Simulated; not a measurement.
Species: CH2I2, charge 0, singlet. CH2I2 (diiodomethane, SMILES ICI).
B3LYP-D3(BJ)/def2-TZVP minimum from the program:
```xyz
5

I     -1.8160     0.0864    -0.0256
C      0.0019    -1.0518     0.0561
I      1.8157     0.0951     0.0159
H     -0.0074    -1.6073     0.9837
H      0.0133    -1.7028    -0.8072
```
Charge 0, spin multiplicity 1.

Property: atomisation energy (electronic, to ground-state atoms), in kJ/mol. Open shells are spin-unrestricted; no spin-orbit coupling. Correlated methods leave the cores frozen (noble-gas shells, and filled d and f shells in the p block). Past Kr the def2 sets carry scalar-relativistic core potentials. CBS(X,Y): correlation extrapolated as X^-3, Hartree-Fock from the larger set. A bracket is a step between two methods taken in the basis named. Where a partner has so few electrons that a lower coupled-cluster level is exact, that level stands in. Spin-orbit terms, left out, reach several kcal/mol for Br and I, and more for heavier atoms.

CCSD(T)/CBS(def2-TZVPP,def2-QZVPP) + [CCSDT(Q) - CCSD(T)]/def2-SVP gives 1355.1 kJ/mol.

Task: How far off this value is PBE/def2-TZVPD, in which direction, and which of these levels come nearer: r2SCAN/def2-TZVPD, B3LYP/def2-TZVPD, wB97M-V/def2-TZVPD, B2PLYP/def2-TZVPD, CCSD(T)/CBS(def2-TZVPP,def2-QZVPP)?

Result: PBE gives 1391.4 kJ/mol, 36.3 kJ/mol above it. Differences of the others: r2SCAN/def2-TZVPD 1.6; B3LYP/def2-TZVPD -29.4; wB97M-V/def2-TZVPD -15.8; B2PLYP/def2-TZVPD -29.5; CCSD(T)/CBS(def2-TZVPP,def2-QZVPP) -1.5 kJ/mol. Nearer than PBE: r2SCAN/def2-TZVPD, B3LYP/def2-TZVPD, wB97M-V/def2-TZVPD, B2PLYP/def2-TZVPD, CCSD(T)/CBS(def2-TZVPP,def2-QZVPP).
